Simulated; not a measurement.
All-electron atom: the selenium ion Se2.5+ in [Ar] 3d10 4s2 4p(up 1.5, down 0) (fractional occupations, a model configuration). Calculated with a radial shooting solver on a logarithmic mesh with Libxc functionals: scalar-relativistic Kohn-Sham, PBE, spin-polarised, spherical densities, finite nucleus; Fermi nuclear charge, rms radius 4.14 fm.

Radial electron density D(r) = 4 pi r^2 rho(r):

| r (bohr) | D(r) (e/bohr) | spin D(r) |
|---|---|---|
| 0.004274 | 5.333 | -0.0000987 |
| 0.004858 | 6.568 | -0.000117 |
| 0.005566 | 8.146 | -0.000138 |
| 0.006377 | 10.03 | -0.000157 |
| 0.007247 | 12.12 | -0.000171 |
| 0.008303 | 14.68 | -0.000173 |
| 0.009437 | 17.42 | -0.000155 |
| 0.01081 | 20.65 | -0.0000956 |
| 0.01239 | 24.16 | 0.0000321 |
| 0.01408 | 27.63 | 0.000253 |
| 0.01613 | 31.33 | 0.000655 |
| 0.01833 | 34.64 | 0.00127 |
| 0.021 | 37.75 | 0.00230 |
| 0.02406 | 40.18 | 0.00387 |
| 0.02735 | 41.60 | 0.00606 |
| 0.03133 | 42.05 | 0.00938 |
| 0.03561 | 41.43 | 0.0137 |
| 0.0408 | 39.85 | 0.0199 |
| 0.04674 | 37.70 | 0.0278 |
| 0.05312 | 35.74 | 0.0370 |
| 0.06086 | 34.42 | 0.0481 |
| 0.06917 | 34.50 | 0.0590 |
| 0.07925 | 36.33 | 0.0695 |
| 0.0908 | 39.80 | 0.0764 |
| 0.1032 | 43.85 | 0.0773 |
| 0.1182 | 47.70 | 0.0697 |
| 0.1355 | 49.63 | 0.0527 |
| 0.154 | 48.69 | 0.0300 |
| 0.1764 | 44.61 | 0.00502 |
| 0.2005 | 38.76 | -0.0106 |
| 0.2297 | 32.29 | -0.00838 |
| 0.2631 | 27.66 | 0.0200 |
| 0.2991 | 26.25 | 0.0682 |
| 0.3426 | 27.73 | 0.128 |
| 0.3894 | 30.50 | 0.170 |
| 0.4461 | 32.71 | 0.176 |
| 0.5111 | 32.36 | 0.135 |
| 0.5809 | 29.20 | 0.0661 |
| 0.6656 | 23.63 | 0.000623 |
| 0.7564 | 17.69 | -0.00955 |
| 0.8667 | 12.05 | 0.0710 |
| 0.9929 | 7.928 | 0.252 |
| 1.128 | 5.524 | 0.487 |
| 1.293 | 4.125 | 0.745 |
| 1.469 | 3.382 | 0.929 |
| 1.684 | 2.763 | 0.997 |
| 1.929 | 2.112 | 0.910 |
| 2.192 | 1.476 | 0.720 |
| 2.511 | 0.8790 | 0.478 |
| 2.854 | 0.4672 | 0.279 |
| 3.27 | 0.2022 | 0.133 |
| 3.747 | 0.07233 | 0.0521 |
| 4.258 | 0.02253 | 0.0175 |
| 4.879 | 0.005125 | 0.00427 |
| 5.545 | 0.0009858 | 0.000867 |
| 6.353 | 0.0001262 | 0.000116 |

D(r) has 3 maxima, at r = 0.0308, 0.139, 0.472 bohr, and minima at 0.0644, 0.297 bohr, inside which lie 2.07, 10.97 electrons.

Cost: the run behind this took 0.22 s (wall time) on one thread (processor not recorded).
